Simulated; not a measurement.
CH₆AlBO (`OB[CH2][AlH2]`), relaxed with RKS PBE-D4/def2-SVP in the Gaussian-basis code of the program from a rough embedded geometry. The force threshold is 0.03 eV/Å; the program also tests the step.

Total charge 0; spin multiplicity 1.

Start:

```xyz
10

O     1.549    1.244   -0.488
B     0.282    0.858   -0.949
C    -0.792    0.422    0.114
Al   -0.335   -1.310    0.938
H     2.147    0.460   -0.539
H     0.009    0.925   -2.114
H    -1.805    0.230   -0.436
H    -0.975    1.196    0.835
H    -0.062   -1.393    2.545
H    -0.017   -2.631    0.094
```

```tsv
step	energy (eV)	largest force (eV/Å)	largest move (Å)
1	-10441.5702	2.356	0.000
2	-10441.8225	1.440	0.193
3	-10442.0838	0.798	0.195
4	-10442.3033	0.841	0.200
5	-10442.4237	0.408	0.200
6 (rejected)	-10442.3923	0.684	0.131
7	-10442.4530	0.143	0.066
8	-10442.4625	0.031	0.065
9	-10442.4631	0.006	0.025
```

End:

```xyz
10

O     1.528    1.061   -0.267
B     0.329    0.685   -0.833
C    -0.876    0.429    0.108
Al   -0.386   -1.304    0.926
H     2.230    1.163   -0.933
H     0.283    0.478   -2.040
H    -1.839    0.349   -0.434
H    -0.940    1.144    0.955
H    -0.022   -1.371    2.484
H    -0.306   -2.635    0.035
```

Hardware: 2 threads of an Arm Neoverse V1 on a shared host. Wall time 17 s, peak host memory 0.15 GiB.
